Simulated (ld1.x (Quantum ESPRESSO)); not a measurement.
einsteinium ultrasoft: all-electron and pseudo phase curves

Es, ultrasoft, made with ld1.x (Quantum ESPRESSO) 7.5 (LDA (PZ), non-relativistic). Core [Xe] 4f14 5d10 5f10, reference 6s2 6p6 6d1 7s2 7p0. Waves: 6s (bound): rcut 2.20, rcutus 2.75 bohr; 7s (bound): rcut 2.20, rcutus 2.75 bohr; 6p (bound): rcut 2.40, rcutus 2.60 bohr; 7p (bound, empty): rcut 2.40, rcutus 2.60 bohr; 6d (bound): rcut 2.00, rcutus 2.40 bohr; 6d channel at 2.5 Ry: rcut 2.00, rcutus 2.40 bohr. Local part: all-electron potential smoothed inside 2.00 bohr (lloc = -1). Core correction: a·sin(br)/r model core inside 2.45 bohr. Augmentation charge: PSQ, inside the norm-conserving radii.

The phase is arctan(r·u′/u) with u = r·R(r), unwrapped; energies in Ry, scanned from -5 to 5 Ry. A pole is an energy at which the radial function vanishes at the test radius. The pseudo phase is shifted by a multiple of π to meet the all-electron one at the reference energy, and phase errors are pseudo minus all-electron; the curves can meet again beyond the range given. Levels narrower than the energy grid can be missing from the lists of poles.

```tsv
channel	radius (bohr)	reference energy (Ry)	poles, all-electron	poles, pseudo	unbroken range about the reference energy with phases within 0.05 rad	phase error 1 Ry above the reference energy (rad)
s	3.00	-0.28	-3.01, 2.95	-3.01, 2.65, 4.58	below 3.0	-0.005
p	3.00	-0.11	-1.70, 4.03	-1.70, 3.96	the whole range	-0.003
d	3.00	-0.27	0.49	0.49	the whole range	+0.000
```

The ghost test of this file was not conclusive. Its overlap operator is not positive definite in a basis up to 400 Ry (lowest eigenvalue p -0.03), so the file is unfit for use: the generalised eigenproblem breaks down once the basis is large enough, and its test numbers describe a broken file.

Phases in the p channel:

```tsv
E (Ry)	all-electron	pseudo
-5.00	1.405	1.405
-4.48	1.392	1.392
-3.96	1.375	1.375
-3.44	1.350	1.350
-2.92	1.306	1.306
-2.40	1.175	1.175
-1.88	-1.305	-1.305
-1.36	-1.704	-1.705
-0.84	-1.799	-1.799
-0.32	-1.892	-1.892
0.20	-2.050	-2.050
0.72	-2.464	-2.466
1.24	-3.608	-3.615
1.76	-4.282	-4.287
2.28	-4.497	-4.501
2.80	-4.597	-4.601
3.32	-4.657	-4.661
3.84	-4.699	-4.704
4.36	-4.734	-4.740
4.88	-4.767	-4.774
```

Cost: the calculation behind this took 1.8 s (wall time) on one thread (processor not recorded).
